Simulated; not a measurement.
Reactions of C$_{2}$H$_{7}$B$_{2}$F, SMILES `BC(F)BC`.

Computed with an electronic-structure code on PBE0-D4/def2-TZVP structures; ΔE is electronic, products minus reactants. CBS: MP2 limit from def2 TZ/QZ plus the TZ coupled-cluster correction, frozen cores. This one scheme is used for every species. Double bonds are as drawn, so ΔE can hold a change between cis and trans. DFT in def2-TZVPP. For Br, Ge outer-core shells are correlated without core-valence functions, which leaves a few kJ/mol of doubt a bond. Scalar relativity is left out up to krypton. Each species was taken in one conformer, which may not be the lowest. Close contacts that the SMILES don't draw, and that count in the energies: Br···B 2.46 Å in `CBC(Cl)Br`.

```json
{"reaction": "`BC(F)BC` + H₂ → `CBCF` + BH₃", "PBE-D4 (kJ/mol)": "19", "CCSD/CBS(def2) (kJ/mol)": "-2", "ωB97X-V (kJ/mol)": "4", "r2SCAN-D4 (kJ/mol)": "15", "CCSD(T)/CBS(def2) (kJ/mol)": "4"}
{"reaction": "`BC(F)BC` + `CC(C)[SiH3]` → `CBC(C)C` + `BC(F)[SiH3]`", "PBE-D4 (kJ/mol)": "16", "CCSD/CBS(def2) (kJ/mol)": "19", "ωB97X-V (kJ/mol)": "19", "r2SCAN-D4 (kJ/mol)": "17", "CCSD(T)/CBS(def2) (kJ/mol)": "18"}
{"reaction": "`BC(F)BC` + `B[SiH2][SiH3]` → `BBC` + `BC(F)[SiH2][SiH3]`", "PBE-D4 (kJ/mol)": "16", "CCSD/CBS(def2) (kJ/mol)": "24", "ωB97X-V (kJ/mol)": "22", "r2SCAN-D4 (kJ/mol)": "18", "CCSD(T)/CBS(def2) (kJ/mol)": "23"}
{"reaction": "`BC(F)BC` + `C[CH2][AlH][AlH2]` → `C[BH][AlH][AlH2]` + `BC(F)CC`", "PBE-D4 (kJ/mol)": "69", "CCSD/CBS(def2) (kJ/mol)": "67", "ωB97X-V (kJ/mol)": "69", "r2SCAN-D4 (kJ/mol)": "73", "CCSD(T)/CBS(def2) (kJ/mol)": "68"}
{"reaction": "`BC(F)BC` + `O[SiH2]F` → `BO[SiH2]F` + `CBCF`", "PBE-D4 (kJ/mol)": "-104", "CCSD/CBS(def2) (kJ/mol)": "-117", "ωB97X-V (kJ/mol)": "-114", "r2SCAN-D4 (kJ/mol)": "-109", "CCSD(T)/CBS(def2) (kJ/mol)": "-115"}
{"reaction": "`BC(F)BC` + `NC[S][GeH3]` → `CBSCN` + `B[CH](F)[GeH3]`", "PBE-D4 (kJ/mol)": "-46", "CCSD/CBS(def2) (kJ/mol)": "-27", "ωB97X-V (kJ/mol)": "-26", "r2SCAN-D4 (kJ/mol)": "-41", "CCSD(T)/CBS(def2) (kJ/mol)": "-33"}
{"reaction": "`BC(F)BC` + `C[SiH2][SiH2]S` → `B[SiH](S)[SiH2]C` + `CBCF`", "PBE-D4 (kJ/mol)": "31", "CCSD/CBS(def2) (kJ/mol)": "33", "ωB97X-V (kJ/mol)": "36", "r2SCAN-D4 (kJ/mol)": "35", "CCSD(T)/CBS(def2) (kJ/mol)": "33"}
{"reaction": "`BC(F)BC` + `COC(F)F` → `BCOC(F)F` + `CBCF`", "PBE-D4 (kJ/mol)": "24", "CCSD/CBS(def2) (kJ/mol)": "19", "ωB97X-V (kJ/mol)": "20", "r2SCAN-D4 (kJ/mol)": "23", "CCSD(T)/CBS(def2) (kJ/mol)": "21"}
{"reaction": "`BC(F)BC` + `C/C=C/O` → `B/C(O)=C/C` + `CBCF`", "PBE-D4 (kJ/mol)": "-22", "CCSD/CBS(def2) (kJ/mol)": "-20", "ωB97X-V (kJ/mol)": "-18", "r2SCAN-D4 (kJ/mol)": "-22", "CCSD(T)/CBS(def2) (kJ/mol)": "-22"}
{"reaction": "`BC(F)BC` + `[SiH3]C(Cl)Br` → `CBC(Cl)Br` + `BC(F)[SiH3]`", "PBE-D4 (kJ/mol)": "-18", "CCSD/CBS(def2) (kJ/mol)": "-3", "ωB97X-V (kJ/mol)": "-3", "r2SCAN-D4 (kJ/mol)": "-14", "CCSD(T)/CBS(def2) (kJ/mol)": "-7"}
```

Largest T1 diagnostic: 0.014, for `B[SiH2][SiH3]`.

Wall times of runs on species here (2 to 16 atoms): PBE-D4/def2-TZVPP single point (26 runs), 0.1 to 9 s each on 2 to 4 threads; PBE0-D4/def2-TZVPP single point (26 runs), 0.05 to 16 s each on 2 to 4 threads; r2SCAN-D4/def2-TZVPP single point (26 runs), 0.2 to 15 s each on 2 to 4 threads; PBE0-D4/def2-TZVP relaxation (26 runs), 0.15 s to 2.2 min each on 2 to 4 threads, plus one NVIDIA H100 GPU for 2 of the runs; PBE0-D4/def2-TZVP vibrational analysis (17 runs), 0.15 s to 5.3 min each on 2 to 4 threads, plus one NVIDIA H100 GPU for 2 of the runs; CCSD(T)/def2-TZVPP single point (26 runs), 0.1 s to 19 min each on 2 to 4 threads, plus one NVIDIA H100 GPU for 2 of the runs. They ran on various AMD EPYC, Arm Neoverse and Intel Xeon processors (where recorded). Some hosts and some GPUs were shared, so the times are rough. The program was a development build.
